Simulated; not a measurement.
`C[O][In]([CH3])[CH](C)C` + `C=CCN[SiH3]` → `C=CCN([SiH3])C(C)C` + `C[O][InH][CH3]`  (substitution at a C–In bond)

Program: an electronic-structure code. Geometries: PBE0-D4/def2-TZVP. ΔE: electronic, gas phase. CBS: MP2 limit from def2 TZ/QZ plus the TZ coupled-cluster correction, frozen cores. DFT in def2-TZVPP. Elements past krypton have def2 core potentials. For In outer-core shells are correlated without core-valence functions, which leaves a few kJ/mol of doubt a bond. Each species was taken in one conformer, which may not be the lowest.

`C[O][In]([CH3])[CH](C)C`:

```xyz
20

C     1.996   -0.477   -2.101
O     1.173   -0.642   -0.991
In   -0.148    0.718   -0.318
C    -0.138    2.482   -1.540
C    -1.036   -0.228    1.412
C     0.046   -0.500    2.450
C    -1.725   -1.518    0.985
H     3.055   -0.551   -1.818
H     1.806   -1.260   -2.849
H     1.868    0.492   -2.612
H    -0.863    3.216   -1.191
H     0.859    2.926   -1.522
H    -0.373    2.207   -2.570
H    -1.777    0.458    1.832
H    -0.375   -1.030    3.314
H     0.842   -1.128    2.040
H     0.507    0.418    2.827
H    -1.026   -2.200    0.495
H    -2.556   -1.342    0.296
H    -2.134   -2.041    1.859
```

`C=CCN[SiH3]`:

```xyz
14

C    -1.531   -1.569    1.384
C    -0.633   -0.648    1.062
C    -0.751    0.269   -0.114
N     0.355    0.147   -1.046
Si    1.731    1.174   -1.034
H    -2.438   -1.698    0.800
H    -1.400   -2.221    2.239
H     0.273   -0.543    1.656
H    -0.784    1.309    0.233
H    -1.704    0.086   -0.624
H     0.460   -0.787   -1.410
H     1.268    2.586   -1.110
H     2.596    1.074    0.182
H     2.558    0.821   -2.216
```

`C=CCN([SiH3])C(C)C`:

Cartesian coordinates in Å:
```
C 2.753 1.860 0.097
C 1.753 1.160 -0.417
C 1.115 -0.017 0.253
N -0.321 0.149 0.427
Si -0.919 0.990 1.800
C -1.208 -0.687 -0.376
C -1.111 -2.167 -0.018
C -1.006 -0.462 -1.868
H 3.184 2.708 -0.422
H 3.178 1.608 1.065
H 1.330 1.441 -1.378
H 1.301 -0.917 -0.342
H 1.615 -0.195 1.214
H -0.001 2.115 2.114
H -2.284 1.489 1.485
H -1.024 0.151 3.036
H -2.226 -0.358 -0.134
H -1.841 -2.751 -0.583
H -0.121 -2.570 -0.248
H -1.299 -2.321 1.047
H -1.133 0.592 -2.120
H -1.728 -1.046 -2.445
H -0.007 -0.773 -2.188
```

`C[O][InH][CH3]`:

Z-matrix (Å, degrees):
```
C
O 1 1.395
H 1 1.102 2 114.0
H 1 1.098 2 110.6 3 120.7
H 1 1.099 2 110.6 3 -120.7
In 2 1.997 1 123.9 3 -0.1
C 6 2.141 2 112.6 1 0.0
H 6 1.707 2 110.0 1 -180.0
H 7 1.091 6 109.5 2 -58.8
H 7 1.089 6 111.3 2 -179.6
H 7 1.091 6 109.5 2 59.7
```

| level | ΔE (kcal/mol) |
| --- | --- |
| r2SCAN-D4 | 7.2 |
| LC-ωPBE | 6.8 |

(1) What does CCSD(T)/CBS give? (An estimate is asked.)

Largest T1 diagnostic among the species: 0.015.

Answers

(1) The calculation gave: +8.7 kcal/mol. The listed levels differ from it by -1.5, -1.9 kcal/mol.

The D4 term adds −3.1 kcal/mol with B3LYP and −1.9 kcal/mol with PBE0; it sums over pairs of atoms, weighted by their polarisabilities, and B3LYP, whose exchange is more repulsive, gets the larger term. At CCSD(T), def2-SVP lies −5.8 kcal/mol from the extrapolated value and def2-TZVPP −1.4 kcal/mol.

B3LYP here is the variant with VWN-RPA as its local correlation; programs differ in this.

CCSD(T)/CBS has its own doubt, a few kJ/mol and more with outer-core shells, so smaller differences from it don't rank the levels.

Wall-clock times of runs on species here (11 to 23 atoms): PBE0-D4/def2-TZVPP single point (4 runs), 2.7 to 6.5 s each on 2 to 4 threads, plus one NVIDIA H100 GPU for 2 of the runs; LC-wPBE/def2-TZVPP single point (4 runs), 2.6 to 12 s each on 2 to 4 threads, plus one NVIDIA H100 GPU for 2 of the runs; r2SCAN-D4/def2-TZVPP single point (4 runs), 4.5 to 9 s each on 2 to 4 threads, plus one NVIDIA H100 GPU for 2 of the runs; PBE0-D4/def2-TZVP relaxation (4 runs), 30 to 67 s each on 2 to 4 threads, plus one NVIDIA H100 GPU for 2 of the runs; CCSD(T)/def2-TZVPP single point (4 runs), 26 s to 5.4 min each on 2 to 4 threads, plus one NVIDIA H100 GPU for 2 of the runs; PBE0-D4/def2-TZVP vibrational analysis (2 runs), 2.1 to 4.2 min each on 4 threads. They ran on AMD EPYC 7R13 or Arm Neoverse V2 (where recorded). Some hosts and some GPUs were shared, so the times are rough. The program was a development build.
